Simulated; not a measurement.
Input:

Input:
```yaml
crystal:
  periodic: [false, false, false]
  atoms:
    - {symbol: F, position_ang: [0.31620451, 1.95607408, 0.26513767]}
    - {symbol: C, position_ang: [-0.10717338, 0.71087408, 0.09284833]}
    - {symbol: C, position_ang: [0.41813544, -0.49801329, -0.05962804]}
    - {symbol: F, position_ang: [1.57550827, -1.09698512, -0.12100724]}
    - {symbol: O, position_ang: [-0.74651601, -1.22183743, -0.17428597]}
    - {symbol: C, position_ang: [-1.46520109, 0.07388495, -0.01331537]}
    - {symbol: H, position_ang: [-2.07808377, 0.04200154, 0.88521221]}
    - {symbol: H, position_ang: [-2.04976905, 0.28042282, -0.90752785]}
basis:
  gaussian:
    orbitals: aug-cc-pVDZ
magnetization: {spin_polarized: false}
correlation: {method: ccsd_t, electrons: outside_noble_gas}
output: {forces: true}
```

### Question
What final total energy does it print?

### Answer
-389.50385 Eh (CCSD(T)/aug-cc-pVDZ). The basis has 156 functions. The run takes very roughly 12 core-minutes.
